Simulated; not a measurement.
Reactions of CH8InNSiTe (`[CH3][In]([NH2])[SiH2][TeH]`).

Gas-phase electronic energies from the program, PBE0-D4/def2-TZVP geometries. CCSD(T)/CBS adds triple-zeta CCSD(T) − MP2 to the extrapolated MP2 energy (def2 sets, frozen cores). This one scheme is used for every species, atoms too. Functionals use def2-TZVPP. Open shells (•) are unrestricted, without spin–orbit coupling. Spin–orbit coupling would lower the free atoms: a little for C, Si; strongly for In, Te. def2 core potentials past Kr. For Ge, In, Te outer-core shells are correlated without core-valence functions, so the limit isn't a true one: a few kJ/mol of doubt a bond, and 10 to 20 or more in all where bonds break to atoms. Scalar relativity is left out up to krypton. One conformer a species, not always the lowest.

```json
{"reaction": "`[CH3][In]([NH2])[SiH2][TeH]` → `[SiH2]` + `[CH3][In]([NH2])[TeH]`", "B2PLYP (kcal/mol)": "46.8"}
{"reaction": "`[CH3][In]([NH2])[SiH2][TeH]` + `COC` → `C[O][In]([CH3])[NH2]` + `C[SiH2][TeH]`", "B2PLYP (kcal/mol)": "-17.4"}
{"reaction": "`[CH3][In]([NH2])[SiH2][TeH]` + GeH₄ → `[CH3][In]([NH2])[GeH3]` + `[SiH3][TeH]`", "B2PLYP (kcal/mol)": "-4.1"}
{"reaction": "`[CH3][In]([NH2])[SiH2][TeH]` + H₂O → `[CH3][In]([NH2])[OH]` + `[SiH3][TeH]`", "B2PLYP (kcal/mol)": "0.1"}
{"reaction": "`[CH3][In]([NH2])[SiH2][TeH]` + CH₃OH → `C[O][In]([CH3])[NH2]` + `[SiH3][TeH]`", "B2PLYP (kcal/mol)": "1.5"}
{"reaction": "`[CH3][In]([NH2])[SiH2][TeH]` → C• + 8 H• + In• + N• + Si• + Te•", "B2PLYP (kcal/mol)": "912.4"}
{"reaction": "`[CH3][In]([NH2])[SiH2][TeH]` + H₂Te → `[CH3][In]([NH2])[TeH]` + `[SiH3][TeH]`", "B2PLYP (kcal/mol)": "-22.2"}
{"reaction": "`[CH3][In]([NH2])[SiH2][TeH]` + `O[SiH3]` → `[CH3][In]([NH2])[O][SiH3]` + `[SiH3][TeH]`", "B2PLYP (kcal/mol)": "-5.6"}
{"reaction": "`[CH3][In]([NH2])[SiH2][TeH]` + NH₃ → `[CH3][In]([NH2])[NH2]` + `[SiH3][TeH]`", "B2PLYP (kcal/mol)": "7.4"}
```

Question: Give the CCSD(T)/CBS values in the same order. (An estimate is asked.)

Answer: the program gave: 49.0, -17.9, -2.9, 2.6, 2.8, 936.2, -21.8, -4.8, 8.6 kcal/mol.

Largest T1 diagnostic: 0.015, for In•.

Wall times of runs on species here (3 to 13 atoms): PBE0-D4/def2-TZVPP single point (17 runs), 0.2 to 10 s each on 2 to 4 threads, plus one NVIDIA H100 GPU for 4 of the runs; PBE0-D4/def2-TZVP vibrational analysis (17 runs), 0.8 s to 3.9 min each on 2 to 4 threads, plus one NVIDIA H100 GPU for 5 of the runs. They ran on various AMD EPYC and Arm Neoverse processors (where recorded). Some hosts and some GPUs were shared with other jobs. The program was a development build.
